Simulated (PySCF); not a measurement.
**NMR parameters of [Cu(CO)2]+**

[Cu(CO)2]+, [C2CuO2]+, point group D∞h.

Bonds: Cu1-C2 1.926 Å, Cu1-C4 1.925 Å, C2-O3 1.117 Å, C4-O5 1.117 Å.

Total charge +1.

GIAO calculations in PySCF 2.14.0 with density-fitted response routines on the PBE0-D3(BJ)/def2-SVP structure: isolated species, non-relativistic, equivalent atoms averaged; basis pcSseg-1 (pcSseg-2 on Cu).

(1) Give the isotropic shieldings (ppm) with B3LYP, PBE, PBE0.

(2) And the chemical shifts, against references computed in the same way?

(3) Which part of the shielding of Cu1 depends on the functional?

(4) What couplings does PBE/pcJ-1 (pcSseg-1 on Cu) give?

## Answers

(1) 
```
             atoms             environment  B3LYP    PBE   PBE0
               Cu1        Cu bonded to 2 C   1355   1171   1390
             O3/O5      oxygen bonded to C  -85.6  -73.7  -84.6
             C2/C4  carbon bonded to Cu, O    9.8   18.4   12.9
HOMO–LUMO gap (eV)                       –   6.30   4.04   6.81
```

(2) 
```json
{"atoms": "O3/O5", "nucleus, reference": "¹⁷O, H2O", "B3LYP": "419.7", "PBE": "408.4", "PBE0": "419.1"}
{"atoms": "C2/C4", "nucleus, reference": "¹³C, TMS", "B3LYP": "169.4", "PBE": "161.6", "PBE0": "171.5"}
```

(3) Diamagnetic: B3LYP 2405, PBE 2404, PBE0 2405 ppm; paramagnetic: B3LYP -1049, PBE -1233, PBE0 -1015 ppm. The diamagnetic part, set mainly by inner electrons, hardly moves; the paramagnetic part goes with low-lying magnetically allowed excitations and carries the spread.

(4) ¹J(C2,O3) = 18.8, ²J(C2,C4) = 20.8 Hz (averaged over equivalent pairs; isotopes ¹³C, ¹⁷O).

Unscaled 17O shifts of doubly bonded oxygen tend to come out too high, by tens of ppm or more. Experimental scales use liquid or dissolved standards, which lie at an offset from isolated H2O (liquid H2O: subtract about 36 ppm).

Wall-clock times with 5 atoms in the input: B3LYP/pcSseg-1 Cu:pcSseg-2 NMR shielding, 10 s; PBE0/pcSseg-1 Cu:pcSseg-2 NMR shielding, 14 s; PBE/pcSseg-1 Cu:pcSseg-2 NMR shielding, 16 s; PBE/pcJ-1 Cu:pcSseg-1 indirect spin-spin coupling, 18 s. They ran on one thread (processor not recorded). The times give a sense of scale, and aren't a controlled comparison.
